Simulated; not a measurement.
Reactions of `CN([SiH3])[SiH2]O`.

Calculated with an electronic-structure code (gas phase, PBE0-D4/def2-TZVP geometries, no zero-point term in ΔE). CCSD(T)/CBS adds triple-zeta CCSD(T) − MP2 to the extrapolated MP2 energy (def2 sets, frozen cores). This one scheme is used for every species. Functionals use def2-TZVPP. B3LYP here is the variant with VWN-RPA as its local correlation; programs differ in this. Triplets are unrestricted, without spin–orbit coupling. For Ga, Ge, Sc outer-core shells are correlated without core-valence functions, which leaves a few kJ/mol of doubt a bond. Scalar relativity is left out up to krypton. One conformer a species, not always the lowest.

```tsv
reaction	ωB97M-V (kcal/mol)	MP2/CBS(def2) (kcal/mol)	r2SCAN-D4 (kcal/mol)	B3LYP-D4 (kcal/mol)
`CN([SiH3])[SiH2]O` + orthosilicic acid → `O[SiH2]O[Si](O)(O)O` + `CN[SiH3]`	-14.1	-13.3	-14.5	-14.8
`CN([SiH3])[SiH2]O` → `CO[SiH2]N[SiH3]`	3.1	4.6	2.8	2.6
`CN([SiH3])[SiH2]O` + `N[SiH2][AlH2]` → `O[SiH2]N[SiH2][AlH2]` + `CN[SiH3]`	-0.4	-0.1	-0.7	-0.7
`CN([SiH3])[SiH2]O` + `[OH][Sc]([Cl])[O][SiH3]` → `[SiH3][O][Sc]([Cl])[O][SiH3]` + `CN[SiH2]O`	-13.0	-13.4	-13.9	-13.9
`CN([SiH3])[SiH2]O` + `[CH3][Ga]([CH3])[NH2]` → `C[NH][Ga]([CH3])[CH3]` + `O[SiH2]N[SiH3]`	-0.3	-0.3	-0.9	-0.7
`CN([SiH3])[SiH2]O` + `[CH3][Al]([F])[GeH3]` → `CN([SiH2]O)[SiH2]F` + `[CH3][AlH][GeH3]`	8.9	9.8	9.5	9.7
`CN([SiH3])[SiH2]O` → `[CH2]` (triplet) + `O[SiH2]N[SiH3]`	94.4	96.3	88.1	92.7
`CN([SiH3])[SiH2]O` + `[OH][Al]([Cl])[Cl]` → `[SiH3][O][Al]([Cl])[Cl]` + `CN[SiH2]O`	-13.0	-12.7	-13.2	-13.7
`CN([SiH3])[SiH2]O` + `B[CH2][GeH3]` → `B[CH]([SiH3])[GeH3]` + `CN[SiH2]O`	9.6	9.5	9.6	10.6
`CN([SiH3])[SiH2]O` + `O[SiH2]B(F)F` → `CN([SiH3])[SiH2]F` + `O[SiH2]B(O)F`	-9.2	-9.6	-9.1	-9.3
```

Problem. Give the CCSD(T)/CBS values in the same order. (An estimate is asked.)

Solution. Computed: -13.9, 3.6, -0.4, -14.0, -0.6, 9.3, 93.5, -13.1, 9.4, -9.5 kcal/mol.

Largest T1 diagnostic: 0.015, for `[OH][Sc]([Cl])[O][SiH3]`.

Wall-clock times of runs on species here (3 to 15 atoms): PBE0-D4/def2-TZVPP single point (24 runs), 0.5 to 26 s each on 2 to 4 threads, plus one NVIDIA H100 GPU for 5 of the runs; PBE0-D4/def2-TZVP vibrational analysis (19 runs), 1.9 s to 4.3 min each on 2 to 4 threads, plus one NVIDIA H100 GPU for 4 of the runs. They ran on various AMD EPYC, Arm Neoverse and Intel Xeon processors (where recorded). Some hosts and some GPUs were shared, and the program was a development build.
